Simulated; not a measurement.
Reaction (SMILES): C[SiH](Cl)O[SiH3] -> [SiH3]O[SiH]Cl + [CH3] (CH3) (the C-Si bond at the site shown breaks; other sites are not compared here)
Each molecule is optimised on its own at B3LYP-D3(BJ)/def2-TZVP, one conformer each, not searched for the lowest.
Geometry of the first species:
SMILES: C[SiH](Cl)O[SiH3]
```xyz
12

Si     0.5899     0.0014    -0.7186
C      2.1473    -0.9930    -0.6185
Cl     0.8006     1.7248     0.4194
O     -0.6605    -0.8608    -0.1335
Si    -2.1093    -0.7867     0.6420
H      0.2816     0.4469    -2.0904
H      2.0455    -1.9118    -1.2002
H      2.9923    -0.4259    -1.0127
H      2.3654    -1.2619     0.4163
H     -2.9968     0.1920    -0.0260
H     -1.9090    -0.3891     2.0523
H     -2.7155    -2.1331     0.5817
```

Quantity: bond dissociation energy (electronic energy difference), in kcal/mol. Cores are frozen in the correlated levels unless marked. Open shells are spin-unrestricted. Spin-orbit coupling is left out. Non-relativistic. CBS(X,Y): correlation extrapolated as X^-3; Hartree-Fock from the larger set.

| level | program | bond dissociation energy (kcal/mol) |
|---|---|---|
| BLYP-D4/def2-TZVPD | unnamed code + dftd4 | 90.4 |
| revPBE-D4/def2-TZVPD | unnamed code + dftd4 | 91.2 |
| r2SCAN-D3(BJ)/def2-TZVPD | unnamed code + dftd3 | 90.8 |
| B3LYP-D4/def2-TZVPD | unnamed code + dftd4 | 92.8 |
| BHLYP-D4/def2-TZVPD | unnamed code + dftd4 | 93.2 |
| r2SCAN0-D4/def2-TZVPD | unnamed code + dftd4 | 91.3 |
| HSE06-D4/def2-TZVPD | unnamed code + dftd4 | 94.8 |
| HSE06/def2-TZVPD | unnamed code | 93.3 |
| CAM-B3LYP-D3(BJ)/def2-TZVPD | unnamed code + dftd3 | 94.9 |
| B2PLYP-D3(BJ)/def2-TZVPD | unnamed code + dftd3 | … |
| SCS-MP2/aug-cc-pV(Q+d)Z | unnamed code | 100.7 |
| CCSD/aug-cc-pV(D+d)Z | unnamed code | … |
| CCSD/cc-pV(T+d)Z | unnamed code | 94.9 |
| CCSD/cc-pwCVTZ | unnamed code | 95.2 |
| CCSD(T)/CBS(aug-cc-pV(T+d)Z,aug-cc-pV(Q+d)Z) | unnamed code | … |

**Question.** What belongs in the gaps?

**Answer.** 
- B2PLYP-D3(BJ)/def2-TZVPD, bond dissociation energy (kcal/mol): 95.1
- CCSD/aug-cc-pV(D+d)Z, bond dissociation energy (kcal/mol): 92.1
- CCSD(T)/CBS(aug-cc-pV(T+d)Z,aug-cc-pV(Q+d)Z), bond dissociation energy (kcal/mol): 98.9
